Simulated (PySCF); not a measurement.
**Ionisation energy of Bk⁵³⁺ by level of theory**

Bk⁵³⁺ [Kr] 4d8 (3F) → Bk⁵⁴⁺ [Kr] 4d7 (4F), as a difference of total energies. All numbers are calculated (PySCF 2.14, scalar relativity by spin-free X2C-1e, in an uncontracted even-tempered set (18 s from 7.4 bohr⁻², ratio 2.5; 14 p from 9.7 bohr⁻², ratio 2.5; 8 d from 9.7 bohr⁻², ratio 2.5; 4 f from 45 bohr⁻², ratio 2.7; 3 g from 68 bohr⁻², ratio 2.7)). Correlated levels: outer shells: [Ar] 3d10 frozen; virtual orbitals above 40 to 60 times the deepest correlated orbital energy dropped. The calculations carry no spin-orbit coupling.

```tsv
method	ionisation energy (eV)
UHF	3260.9
LDA	3262.9
PBE	3262.9
PBE0	3263.0
r2SCAN	3263.5
MP2 (outer shells)	3261.3
SCS-MP2 (outer shells)	3261.3
```

Spin-orbit coupling is strong in these open shells (close to jj coupling). The scalar numbers leave it out and a first-order estimate fails, so it can dominate the gap to the real levels.

Breit and QED terms and the two-electron picture change are absent.

For comparison: 3232 ± 5 eV (theoretical estimate listed by NIST; NIST Atomic Spectra Database, ionization energies).
